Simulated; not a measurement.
The nuclear charge of the protactinium ion Pa2+ is varied continuously with 89 electrons held in [Rn] 5f2 6d1. Method: Dirac Kohn-Sham, PBE, spin-unpolarised, spherical densities, point nucleus; open shells are shared between the two j in proportion to 2j + 1; computed with a radial shooting solver on a logarithmic mesh with Libxc functionals. By the Hellmann-Feynman theorem dE/dZ = E(electron-nucleus)/Z, the electronic potential at the nucleus.

Z     E (hartree)  E(electron-nucleus)/Z (hartree)   HOMO  e(HOMO) (eV)  <r> HOMO (bohr)
90    -26536.1584                         -757.795  5f7/2        -3.740            2.085
90.2  -26688.0120                         -760.741  5f7/2        -5.541            1.907
90.4  -26840.4549                         -763.689  5f7/2        -7.569            1.787
90.6  -26993.4880                         -766.643  5f7/2        -9.776            1.698
90.8  -27147.1124                         -769.602  6d5/2       -12.010            2.946
91    -27301.3294                         -772.569  6d5/2       -13.717            2.856
91.2  -27456.1405                         -775.543  6d5/2       -15.497            2.774
91.4  -27611.5472                         -778.525  6d5/2       -17.344            2.700
91.6  -27767.5511                         -781.516  6d5/2       -19.255            2.633
91.8  -27924.1541                         -784.515  6d5/2       -21.227            2.571
92    -28081.3578                         -787.523  6d5/2       -23.257            2.513

The central difference of E at Z = 91 is -772.570 hartree, to compare with the third column; the second derivative is -14.9 hartree.

Time and hardware: 11 timed runs behind this took 0.19 to 0.22 s of wall time each (median 0.2 s), on one thread (processor not recorded).
